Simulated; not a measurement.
## Nudged elastic band run: F₂GeH₄S

Input:

```yaml
crystal:
  periodic: [false, false, false]
  atoms:
    - { symbol: Ge, position_ang: [0.262875, -0.127776, -0.147428] }
    - { symbol: H, position_ang: [0.400587, -1.074581, 1.059583] }
    - { symbol: F, position_ang: [1.891812, 0.331955, -0.607493] }
    - { symbol: F, position_ang: [-0.427981, 1.397233, 0.405337] }
    - { symbol: H, position_ang: [-0.458664, -0.56038, -1.43633] }
    - { symbol: S, position_ang: [-2.980758, -0.622563, 0.819194] }
    - { symbol: H, position_ang: [-2.639368, -0.765105, 2.129513] }
    - { symbol: H, position_ang: [-2.560204, 0.674517, 0.810824] }
basis:
  gaussian: { orbitals: def2-SVP }
hamiltonian:
  xc: pbe
neb:
  order_check: false
  images: 5
  f_tol: 0.03
  max_iterations: 60
  final_atoms:
    - { symbol: Ge, position_ang: [-0.90764383, 0.03863537, -0.64539525] }
    - { symbol: H, position_ang: [0.78964778, -0.23855762, 2.59488055] }
    - { symbol: F, position_ang: [0.6021125, -0.24136103, 0.19421961] }
    - { symbol: F, position_ang: [-1.00963746, 1.77653977, -0.81690374] }
    - { symbol: H, position_ang: [-0.81087469, -0.55344065, -2.06865261] }
    - { symbol: S, position_ang: [-2.49744037, -0.7311098, 0.6893454] }
    - { symbol: H, position_ang: [-3.4428676, -0.55201207, -0.27869368] }
    - { symbol: H, position_ang: [0.76500267, -0.24539396, 3.36439972] }
  initial_path:
    images:
      - { positions_ang: [[0.262875, -0.127776, -0.147428], [0.400587, -1.074581, 1.059583], [1.891812, 0.331955, -0.607493], [-0.427981, 1.397233, 0.405337], [-0.458664, -0.56038, -1.43633], [-2.980758, -0.622563, 0.819194], [-2.639368, -0.765105, 2.129513], [-2.560204, 0.674517, 0.810824]] }
      - { positions_ang: [[0.15689853, -0.04869225, -0.12019857], [0.33631997, -0.95170127, 1.24976886], [1.73587954, 0.30923658, -0.68749696], [-0.53156938, 1.47428518, 0.3181651], [-0.63963246, -0.63019349, -1.26427253], [-2.7606303, -0.44760476, 0.90833968], [-2.85405599, -0.67760961, 1.47122557], [-1.95491092, 0.22557962, 1.15766884]] }
      - { positions_ang: [[0.05092207, 0.0303915, -0.09296914], [0.27205294, -0.82882154, 1.43995473], [1.57994709, 0.28651815, -0.76750092], [-0.63515776, 1.55133737, 0.23099319], [-0.82060092, -0.70000698, -1.09221506], [-2.54050261, -0.27264651, 0.99748537], [-3.06874397, -0.59011423, 0.81293814], [-1.34961784, -0.22335775, 1.50451368]] }
      - { positions_ang: [[-0.0550544, 0.10947525, -0.06573971], [0.20778591, -0.70594181, 1.63014059], [1.42401463, 0.26379973, -0.84750487], [-0.73874613, 1.62838955, 0.14382129], [-1.00156938, -0.76982047, -0.92015759], [-2.32037491, -0.09768827, 1.08663105], [-3.28343196, -0.50261884, 0.15465072], [-0.74432476, -0.67229513, 1.85135853]] }
      - { positions_ang: [[-0.33925088, 0.08586195, -0.25895823], [0.40173987, -0.55014708, 1.95172058], [1.15004725, 0.09541281, -0.50026338], [-0.82904324, 1.67777295, -0.17642038], [-0.93800448, -0.69769387, -1.30298926], [-2.37939673, -0.30882878, 0.9542025], [-3.33657718, -0.51908325, 0.01020258], [-0.24121561, -0.52999474, 2.35570559]] }
      - { positions_ang: [[-0.62344735, 0.06224866, -0.45217674], [0.59569382, -0.39435235, 2.27330056], [0.87607988, -0.07297411, -0.15302189], [-0.91934035, 1.72715636, -0.49666206], [-0.87443959, -0.62556726, -1.68582093], [-2.43841855, -0.51996929, 0.82177395], [-3.38972239, -0.53554766, -0.13424555], [0.26189353, -0.38769435, 2.86005266]] }
      - { positions_ang: [[-0.90764383, 0.03863537, -0.64539525], [0.78964778, -0.23855762, 2.59488055], [0.6021125, -0.24136103, 0.19421961], [-1.00963746, 1.77653977, -0.81690374], [-0.81087469, -0.55344065, -2.06865261], [-2.49744037, -0.7311098, 0.6893454], [-3.4428676, -0.55201207, -0.27869368], [0.76500267, -0.24539396, 3.36439972]] }
```

Run as:

```bash
$ dft run input.yaml --threads 2 --pin off --max-ram 3072MiB --backend cpu --events-out ev --progress --plain --runs-dir out
```

Output, in part (warnings, iteration lines, the closing report on the highest movable image, with atoms numbered from 0):

```
NEB end point (image 0): max|allowed force component| = 2.056e-2 eV/Å (the criterion of neb.relax_end_points is 1.000e-2)
NEB end point (image 6): max|allowed force component| = 2.974e-2 eV/Å (the criterion of neb.relax_end_points is 1.000e-2)
NEB iter   1: max|band force component| = 1.717e2 eV/Å  barrier→ = 37.2365 eV  barrier← = 37.3590 eV  Δτ_max = 0.2000 Å  (184 SCF iters)
NEB iter   2: max|band force component| = 6.254e1 eV/Å  barrier→ = 14.5556 eV  barrier← = 14.6781 eV  Δτ_max = 0.2000 Å  (159 SCF iters)
NEB iter   3: max|band force component| = 3.182e1 eV/Å  barrier→ = 7.8784 eV  barrier← = 8.0009 eV  Δτ_max = 0.1974 Å  (157 SCF iters)
NEB iter   4: max|band force component| = 1.258e1 eV/Å  barrier→ = 3.8760 eV  barrier← = 3.9985 eV  Δτ_max = 0.2000 Å  (151 SCF iters)
NEB iter   5: max|band force component| = 5.853e0 eV/Å  barrier→ = 2.0182 eV  barrier← = 2.1407 eV  Δτ_max = 0.1997 Å  (148 SCF iters)
NEB iter   6: max|band force component| = 2.680e0 eV/Å  barrier→ = 1.1989 eV  barrier← = 1.3214 eV  Δτ_max = 0.1992 Å  (152 SCF iters)
NEB iter   7: max|band force component| = 4.146e0 eV/Å  barrier→ = 1.0884 eV  barrier← = 1.2109 eV  Δτ_max = 0.1013 Å  (146 SCF iters)
NEB iter   8: max|band force component| = 3.349e0 eV/Å  barrier→ = 0.9677 eV  barrier← = 1.0902 eV  Δτ_max = 0.1006 Å  (141 SCF iters)
NEB iter   9: max|band force component| = 1.803e0 eV/Å  barrier→ = 0.9327 eV  barrier← = 1.0553 eV  Δτ_max = 0.1006 Å  (140 SCF iters)
NEB iter  10: max|band force component| = 8.711e-1 eV/Å  barrier→ = 0.8228 eV  barrier← = 0.9454 eV  Δτ_max = 0.1995 Å  (140 SCF iters)
NEB iter  11: max|band force component| = 1.435e0 eV/Å  barrier→ = 0.5745 eV  barrier← = 0.6970 eV  Δτ_max = 0.0999 Å  (148 SCF iters)
NEB iter  12: max|band force component| = 7.534e-1 eV/Å  barrier→ = 0.5322 eV  barrier← = 0.6547 eV  CI = image 3  Δτ_max = 0.1991 Å  (134 SCF iters)
NEB iter  13: max|band force component| = 7.053e-1 eV/Å  barrier→ = 0.7319 eV  barrier← = 0.8544 eV  CI = image 3  Δτ_max = 0.2000 Å  (142 SCF iters)
NEB iter  14: max|band force component| = 1.032e0 eV/Å  barrier→ = 1.0227 eV  barrier← = 1.1452 eV  CI = image 3  Δτ_max = 0.2000 Å  (136 SCF iters)
NEB iter  15: max|band force component| = 1.069e0 eV/Å  barrier→ = 1.3035 eV  barrier← = 1.4260 eV  CI = image 3  Δτ_max = 0.1946 Å  (137 SCF iters)
NEB iter  16: max|band force component| = 1.227e0 eV/Å  barrier→ = 1.5890 eV  barrier← = 1.7115 eV  CI = image 3  Δτ_max = 0.2000 Å  (151 SCF iters)
NEB iter  17: max|band force component| = 8.796e-1 eV/Å  barrier→ = 1.7806 eV  barrier← = 1.9031 eV  CI = image 3  Δτ_max = 0.1918 Å  (146 SCF iters)
NEB iter  18: max|band force component| = 4.058e-1 eV/Å  barrier→ = 1.8677 eV  barrier← = 1.9903 eV  CI = image 3  Δτ_max = 0.1680 Å  (132 SCF iters)
NEB iter  19: max|band force component| = 5.417e-1 eV/Å  barrier→ = 1.8666 eV  barrier← = 1.9891 eV  CI = image 3  Δτ_max = 0.0598 Å  (135 SCF iters)
NEB iter  20: max|band force component| = 1.336e-1 eV/Å  barrier→ = 1.8266 eV  barrier← = 1.9491 eV  CI = image 3  Δτ_max = 0.0861 Å  (131 SCF iters)
NEB iter  21: max|band force component| = 9.639e-2 eV/Å  barrier→ = 1.8248 eV  barrier← = 1.9473 eV  CI = image 3  Δτ_max = 0.0230 Å  (133 SCF iters)
NEB iter  22: max|band force component| = 3.197e-2 eV/Å  barrier→ = 1.8230 eV  barrier← = 1.9455 eV  CI = image 3  Δτ_max = 0.0193 Å  (133 SCF iters)
NEB iter  23: max|band force component| = 2.185e-2 eV/Å  barrier→ = 1.8229 eV  barrier← = 1.9454 eV  CI = image 3  Δτ_max = 0.0000 Å  (261 SCF iters)
Total energy: -72818.97726582 eV, -2676.0480560434 hartree
Atom 0 at    -0.372951     0.200867    -0.116878 Å, force    -0.009066    -0.001811     0.013290 eV/Å
Atom 1 at     0.027098    -0.811957     1.347477 Å, force    -0.017182     0.009436     0.003851 eV/Å
Atom 2 at     1.378905     0.047399    -0.310162 Å, force     0.010972     0.002600    -0.002593 eV/Å
Atom 3 at    -0.407924     1.945965    -0.026193 Å, force     0.001937     0.004475    -0.002116 eV/Å
Atom 4 at    -0.894880    -0.532893    -1.373219 Å, force    -0.001502    -0.004297     0.001263 eV/Å
Atom 5 at    -2.486831     0.092165     1.260185 Å, force     0.011514    -0.003093    -0.001071 eV/Å
Atom 6 at    -2.853316    -1.075793     0.655197 Å, force    -0.002783     0.001685     0.003277 eV/Å
Atom 7 at    -0.901803    -0.612453     1.596793 Å, force     0.006110    -0.008996    -0.015902 eV/Å
Dipole moment:    -0.329192    -0.539877    -0.053740 e Å
```

The forces met the threshold. Neighbouring images differ by up to 1.8 eV, so the band resolves the path poorly. A vibrational analysis at the climbing image gives one clearly imaginary mode, 1090i cm⁻¹: a first-order saddle point. The orbitals stay closed-shell, which can raise the energy where a bond breaks towards radicals; this wasn't checked here.

Final band (atoms are numbered from 1 in the order of the input):

```json
{"image": "0", "path coordinate (Å)": "0.00", "energy (kcal/mol)": "0.0", "Ge1–H2 (Å)": "1.54", "S6–H8 (Å)": "1.36", "Ge1–S6 (Å)": "3.42"}
{"image": "1", "path coordinate (Å)": "1.47", "energy (kcal/mol)": "1.4", "Ge1–H2 (Å)": "1.54", "S6–H8 (Å)": "1.36", "Ge1–S6 (Å)": "3.36"}
{"image": "2", "path coordinate (Å)": "2.94", "energy (kcal/mol)": "3.8", "Ge1–H2 (Å)": "1.54", "S6–H8 (Å)": "1.36", "Ge1–S6 (Å)": "3.27"}
{"image": "3", "path coordinate (Å)": "4.41", "energy (kcal/mol)": "42.0", "Ge1–H2 (Å)": "1.82", "S6–H8 (Å)": "1.77", "Ge1–S6 (Å)": "2.53"}
{"image": "4", "path coordinate (Å)": "6.17", "energy (kcal/mol)": "0.6", "Ge1–H2 (Å)": "3.10", "S6–H8 (Å)": "2.78", "Ge1–S6 (Å)": "2.23"}
{"image": "5", "path coordinate (Å)": "7.94", "energy (kcal/mol)": "-2.9", "Ge1–H2 (Å)": "3.80", "S6–H8 (Å)": "4.68", "Ge1–S6 (Å)": "2.21"}
{"image": "6", "path coordinate (Å)": "9.70", "energy (kcal/mol)": "-2.8", "Ge1–H2 (Å)": "3.67", "S6–H8 (Å)": "4.25", "Ge1–S6 (Å)": "2.21"}
```

Time of the run: 2.1 min on 2 threads of Intel(R) Xeon(R) Platinum 8488C (Sapphire Rapids) (shared host), peak memory 0.16 GiB.
